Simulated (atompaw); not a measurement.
Building the PAW (atompaw) potential for Re (PBEsol, scalar-relativistic).

- Element: rhenium
- Generator: atompaw 4.2.0.5
- Type: PAW
- Functional: PBEsol
- Relativity: scalar-relativistic
- Frozen core: [Kr] 4d10 4f14
- Valence charge: 15
- Reference configuration: 5s2 5p6 5d5 6s0 6p0 (charge +2)
- Partial waves: 5s (bound): rc 1.20 bohr; 6s (bound, empty): rc 0.45 bohr; 5p (bound): rc 1.75 bohr; 6p (bound, empty): rc 1.85 bohr; 5d (bound): rc 2.45 bohr; 5d channel at -0.75 Ry: rc 2.45 bohr
- Local potential: troulliermartins scheme with l = 3 at 0 Ry, radius 1.85 bohr
- Core correction: smooth core density matched at 2.05 bohr
- Augmentation charge: sinc compensation charge, radius 1.90 bohr; PAW radius 2.45 bohr; waves and projectors: custom rrkj gramschmidtortho

All-electron outer shells of the reference configuration (PBEsol, scalar-relativistic, ld1.x):

| shell | level (eV) | outermost node (bohr) | outermost maximum (bohr) |
| --- | --- | --- | --- |
| 5s | -101.91 | 0.52 | 0.93 |
| 5p | -63.68 | 0.56 | 1.06 |
| 4f | -58.96 | – | 0.41 |
| 5d | -21.45 | 0.62 | 1.41 |
| 6s | -20.05 | 1.23 | 2.39 |
| 6p | -13.28 | 1.46 | 2.99 |

Question: Does this generation succeed?

Answer: No. atompaw 4.2.0.5 stopped with "atompaw: The overlap operator has at least one negative eigenvalue!": the overlap operator built from these waves and projectors is not positive definite.

Cost: the atompaw run behind this lasted 20 s of wall time on one thread (processor not recorded).
